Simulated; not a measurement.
Values are calculated unless marked as measured or tabulated.
Isoelectronic series with 8 electrons, all held in the configuration [He] 2s2 2p4, which need not be the ground one along the series. Code: a radial shooting solver on a logarithmic mesh with Libxc functionals. Model: Dirac Kohn-Sham, PBE, spin-unpolarised, spherical densities, finite nucleus; open shells are shared between the two j in proportion to 2j + 1; Fermi nuclear charge, rms radius of each element as measured or else 0.836 A^(1/3) + 0.57 fm. Total energies (hartree) and orbital eigenvalues (hartree):

| ion | E (hartree) | 2p3/2 | 2p1/2 |
|---|---|---|---|
| O | -75.00183 | -0.33140 | -0.33274 |
| S8+ | -366.26254 | -13.19604 | -13.25114 |
| Cr16+ | -885.62440 | -42.18369 | -42.54543 |
| Ge24+ | -1638.19776 | -87.26276 | -88.56653 |
| Zr32+ | -2631.82409 | -148.5243 | -151.9969 |
| Cd40+ | -3877.41381 | -226.1084 | -233.8210 |
| Ba48+ | -5389.6441 | -320.2001 | -335.3888 |
| Gd56+ | -7187.9403 | -431.0292 | -458.5195 |
| Hf64+ | -9298.1224 | -558.8720 | -605.6640 |
| Hg72+ | -11754.7357 | -704.0532 | -780.1615 |
| Ra80+ | -14604.3271 | -866.9483 | -986.6625 |
| Cm88+ | -17912.8763 | -1047.983 | -1231.867 |
| Rf96+ | -21773.6470 | -1247.639 | -1525.871 |
| Cn104+ | -26326.7292 | -1466.449 | -1884.859 |

Run times: 14 timed runs behind this took 0.06 to 0.07 s of wall time each (median 0.06 s), on one thread (processor not recorded).
